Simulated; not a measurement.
Task: Species: Cm5+. Configuration: [Rn] 5f5. Calculated with a radial shooting solver on a logarithmic mesh with Libxc functionals: scalar-relativistic Kohn-Sham, r2SCAN, spin-polarised, spherical densities, finite nucleus; open shells are filled with parallel spins first (spin-orbit coupling, left out, can overturn this in heavy ions); meta-GGA in the generalised Kohn-Sham scheme; Fermi nuclear charge, rms radius 5.8153 fm. Some entries of the table are withheld. Estimate them.

| orbital | occ. | eigenvalue (hartree) | <1/r> (bohr^-1) | <r> (bohr) |
|---|---|---|---|---|
| 1s down | 1 | -4737.094 | 132.6 | 0.01280 |
| 1s up | 1 | -4737.094 | 132.6 | 0.01280 |
| 2s down | 1 | -903.7852 | 31.31 | 0.05370 |
| 2s up | 1 | -903.7849 | 31.31 | 0.05370 |
| 2p up | 3 | -739.8675 | 25.51 | 0.05065 |
| 2p down | 3 | -739.8674 | 25.51 | 0.05065 |
| 3s up | 1 | -233.6890 | 11.51 | 0.1386 |
| 3s down | 1 | -233.6525 | 11.51 | 0.1386 |
| 3p up | 3 | -188.4983 | 9.888 | 0.1438 |
| 3p down | 3 | -188.4600 | 9.889 | 0.1438 |
| 3d up | 5 | -151.6527 | 9.115 | 0.1312 |
| 3d down | 5 | -151.6236 | 9.116 | 0.1312 |
| 4s up | 1 | -63.09263 | 5.030 | 0.2987 |
| 4s down | 1 | -63.07597 | 5.028 | 0.2988 |
| 4p up | 3 | -48.30337 | 4.383 | 0.3233 |
| 4p down | 3 | -48.29291 | 4.382 | 0.3234 |
| 4d up | 5 | -34.21422 | 3.955 | 0.3348 |
| 4d down | 5 | -34.20083 | 3.954 | 0.3349 |
| 4f up | 7 | -19.64325 | 3.613 | 0.3275 |
| 4f down | 7 | -19.61341 | 3.612 | 0.3275 |
| 5s up | 1 | -16.15401 | 2.287 | 0.6155 |
| 5s down | 1 | -16.05037 | 2.299 | 0.6133 |
| 5p up | 3 | -11.50837 | 1.968 | 0.6926 |
| 5p down | 3 | -11.36488 | 1.979 | 0.6900 |
| 5d up | 5 | -6.76933 | 1.658 | 0.8000 |
| 5d down | 5 | -6.59625 | 1.666 | 0.7979 |
| 6s up | 1 | -4.16171 | 1.022 | 1.301 |
| 6s down | 1 | -4.03113 | 1.004 | 1.319 |
| 6p up | 3 | -2.92041 | 0.8400 | (1) |
| 6p down | 3 | -2.83252 | 0.8225 | (2) |
| 5f up | 5 | -2.37246 | 1.186 | 1.095 |
| 5f down | 0 | -2.20213 | 1.174 | 1.113 |

Result: 
(1) 6p up <r> (bohr): 1.546
(2) 6p down <r> (bohr): 1.570

Run time: the run behind this took 0.45 s (wall time) on one thread (processor not recorded).
